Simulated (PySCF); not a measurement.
A side-by-side comparison of computed properties.

First species: C6H10S2Si.
SMILES: `C=CS[SiH2]SCC#CC`

Second species: C3H11ClSi4.
SMILES: `CC#C[SiH2][Si]([SiH3])([SiH3])Cl`

Levels: PBE0/pcSseg-1 for dipole moment, HOMO energy, LUMO energy and HOMO–LUMO gap; GFN2-xTB for rotational constant A and rotational constant C. Geometries: GFN2-xTB. Each structure is a single optimised conformer of the isolated species, non-relativistic unless stated; the electronic structure was computed with PySCF and density fitting.

Dipoles, sizes and rotational constants follow the conformer. The torsions of the flexible species, by atom-mapped SMILES:
- `[CH2:1]=[CH:2][S:3][SiH2:4][S:5][CH2:6][C:7]#[C:8][CH3:9]`: C1–C2–S3–Si4 159°, C2–S3–Si4–S5 38°, S3–Si4–S5–C6 -173°, Si4–S5–C6–C7 -59°
- `[CH3:1][C:2]#[C:3][SiH2:4][Si:5]([SiH3:6])([SiH3:7])[Cl:8]`: C3–Si4–Si5–Si6 65°

```tsv
property	column X	column Y
dipole moment	2.51 D	3.13 D
HOMO energy	-6.62 eV	-7.52 eV
LUMO energy	-0.36 eV	-1.23 eV
HOMO–LUMO gap	6.26 eV	6.29 eV
rotational constant A	2.294 GHz	0.987 GHz
rotational constant C	0.368 GHz	0.448 GHz
```

Task: Which column belongs to which species?

Result: Column X is the first species and column Y the second. The first has 19 atoms and 92 electrons, the second 19 and 102.

Task: How does each property change from the first species to the second?

Result: dipole moment +0.62 D; HOMO energy -0.90 eV; LUMO energy -0.87 eV; HOMO–LUMO gap +0.03 eV; rotational constant A -1.307 GHz; rotational constant C +0.080 GHz.

On the first: The dipole equals about 8.4 × 10⁻³⁰ C·m (1 D = 3.33564 × 10⁻³⁰ C·m).

On the second: The dipole equals about 10.4 × 10⁻³⁰ C·m (1 D = 3.33564 × 10⁻³⁰ C·m).

Timing: of two timed runs behind this (PBE0/pcSseg-1 NMR shielding; inputs of 19 atoms), the shorter took 52 s of wall time and the longer 64 s, on one thread of Arm Neoverse V1. The hosts were shared with other jobs.
